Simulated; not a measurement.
The numbers below are computed, except where a source is named.
All-electron atom: Pa36+ in [Kr] 4d10 4f9 (the NIST ground configuration).

Level of theory: Dirac Kohn-Sham, relativistic LDA (MacDonald-Vosko exchange, VWN5 correlation), spin-unpolarised, spherical densities, finite nucleus; open shells fill j = l - 1/2 first; Fermi nuclear charge, rms radius 5.6995 fm (a radial shooting solver on a logarithmic mesh with Libxc functionals).

Energy parts (eV):
| part | energy |
|---|---|
| total | -721575.84 |
| kinetic | 876511.64 |
| electron-nucleus | -1784609.52 |
| Hartree | 195729.82 |
| exchange-correlation | -9207.77 |

Orbitals (lengths in bohr, moments of r in powers of bohr; <r^-3> diverges for s and p1/2):
| orbital | occ. | eigenvalue (eV) | <r^-3> | <r^2> |
|---|---|---|---|---|
| 1s1/2 | 2 | -113046.4 | - | 0.0002730 |
| 2s1/2 | 2 | -22086.23 | - | 0.004023 |
| 2p1/2 | 2 | -21366.51 | - | 0.002775 |
| 2p3/2 | 4 | -17795.20 | 33620 | 0.003937 |
| 3s1/2 | 2 | -6491.489 | - | 0.02584 |
| 3p1/2 | 2 | -6160.323 | - | 0.02320 |
| 3p3/2 | 4 | -5333.644 | 8367 | 0.02921 |
| 3d3/2 | 4 | -4800.962 | 1492 | 0.02189 |
| 3d5/2 | 6 | -4630.698 | 1157 | 0.02349 |
| 4s1/2 | 2 | -2500.484 | - | 0.1144 |
| 4p1/2 | 2 | -2350.466 | - | 0.1131 |
| 4p3/2 | 4 | -2118.507 | 2398 | 0.1365 |
| 4d3/2 | 4 | -1877.454 | 410.5 | 0.1319 |
| 4d5/2 | 6 | -1832.355 | 312.3 | 0.1387 |
| 4f5/2 | 6 | -1521.615 | 81.05 | 0.1213 |
| 4f7/2 | 3 | -1508.893 | 76.35 | 0.1241 |
| 5s1/2 | 0 | -1284.388 | - | 0.3854 |
| 5p1/2 | 0 | -1216.973 | - | 0.3969 |
| 5p3/2 | 0 | -1133.580 | 890.1 | 0.4564 |

The highest occupied level is 4f7/2 at -1508.9 eV. The electron density at the nucleus is 5.612e+06 e/bohr^3. For comparison, the ionisation energy in NIST's Atomic Spectra Database is 1520 eV (theoretical). In exact Kohn-Sham theory the highest level is minus the ionisation energy, but local and semilocal functionals leave it too shallow, through self-interaction and a potential that decays too fast; potentials with the right tail come closer. The density falls to 0.001 e/bohr^3 at r = 1.05 bohr. Summed over all electrons, <r^2> = 3.934 bohr^2, which gives a Langevin (diamagnetic) susceptibility term of -3.12 x 10^-6 cm^3/mol.

Beside tabulated values, note that spin-unpolarised runs miss the spin-polarisation part of the exchange energy of open shells.

The calculation behind this took 0.11 s (wall time) on one thread (processor not recorded).
